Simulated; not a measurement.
Program: an electronic-structure code.

The input (input.yaml):

```yaml
crystal:
  periodic: [false, false, false]
  atoms:
    - { symbol: O, position_ang: [0.3288, -2.2032, 1.0362] }
    - { symbol: C, position_ang: [0.4021, -1.0769, 0.4405] }
    - { symbol: C, position_ang: [0.5049, 0.0687, -0.1862] }
    - { symbol: Te, position_ang: [-0.9899, 0.8558, -1.3151] }
    - { symbol: H, position_ang: [1.4668, 0.6113, -0.1134] }
    - { symbol: H, position_ang: [-1.6707, 1.6804, 0.0919] }
basis:
  gaussian: { orbitals: def2-SVP }
hamiltonian:
  xc: hf
neb:
  order_check: false
  images: 5
  f_tol: 0.03
  max_iterations: 8
  initial_path: idpp
  final_atoms:
    - { symbol: O, position_ang: [0.3288, -2.2032, 1.0362] }
    - { symbol: C, position_ang: [0.4021, -1.0769, 0.4405] }
    - { symbol: C, position_ang: [0.5049, 0.0687, -0.1862] }
    - { symbol: Te, position_ang: [-0.9899, 0.8558, -1.3151] }
    - { symbol: H, position_ang: [1.4668, 0.6113, -0.1134] }
    - { symbol: H, position_ang: [-0.36583, 0.06107, -2.76494] }
  spring: -5.0
```

Command:

```bash
$ dft run input.yaml --threads 1 --pin off --max-ram 2048MiB --backend cpu --events-out ev --progress --plain --runs-dir out
```

Task: Does this input run?

Result: The program refused the input.

```
Error: invalid value for `neb.spring`: must be finite and > 0; got -5 eV/Å²
```

Cost: the run behind this (6 atoms in its input) lasted 0.02 s of wall time on one thread of Intel Xeon 6975P-C (Granite Rapids). The host was shared with other jobs. The program was a development build.
